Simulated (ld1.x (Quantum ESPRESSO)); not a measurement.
# Scattering properties, TM potential for Ti (Z = 22)

ld1.x (Quantum ESPRESSO) 7.5 input, shortened:

```
&input
   title='Ti', zed=22., rel=1, dft='PBE', iswitch=3,
   config='[Ar] 3d2 4s1 4p0'
 /
 &inputp
   pseudotype=2, tm=.true., lloc=-1, rcloc=0.95,
   nlcc=.true., new_core_ps=.true., rcore=1.20
 /
3
4S  1  0   1.00   0.00  2.05  2.05  0.0
4P  2  1   0.00   0.00  3.10  3.10  0.0
3D  3  2   2.00   0.00  1.15  1.15  0.0
 &test
   configts(1)='3d2 4s1 4p0'
 /
```

The phase is arctan(r·u′/u) with u = r·R(r), unwrapped; energies in Ry, scanned from -3 to 5 Ry. A pole is an energy at which the radial function vanishes at the test radius. The pseudo phase is shifted by a multiple of π to meet the all-electron one at the reference energy, and phase errors are pseudo minus all-electron; the curves can meet again beyond the range given. Levels narrower than the energy grid can be missing from the lists of poles.

```
channel  radius (bohr)  reference energy (Ry)  poles, all-electron  poles, pseudo  unbroken range about the reference energy with phases within 0.05 rad  phase error 1 Ry above the reference energy (rad)
      s           3.37                  -0.76           0.15, 5.00     0.09, 1.76                                                              below 0.5                                             -0.026
      p           3.37                  -0.49                 0.82     0.74, 4.32                                                              below 1.4                                             -0.013
      d           3.37                  -0.84          -0.75, 2.00    -0.75, 2.00                                                              below 3.8                                             +0.001
```

Note: ghost states, extra bound levels that the all-electron valence spectrum of the same l lacks: s at -137.4 eV, p at -55.3 eV. A true bound ghost makes a file unfit for plane-wave use.

Phases in the d channel:

```tsv
E (Ry)	all-electron	pseudo
-3.00	1.385	1.385
-2.52	1.364	1.364
-2.04	1.333	1.333
-1.56	1.279	1.279
-1.08	1.080	1.080
-0.60	-1.762	-1.762
-0.12	-2.036	-2.036
0.36	-2.820	-2.817
0.84	-4.228	-4.225
1.32	-4.556	-4.555
1.80	-4.678	-4.677
2.28	-4.756	-4.755
2.76	-4.830	-4.828
3.24	-4.940	-4.934
3.72	-5.243	-5.215
4.20	-6.847	-6.742
4.68	-7.555	-7.537
```

Time and hardware: the run behind this took 1.4 s (wall time) on one thread (processor not recorded).
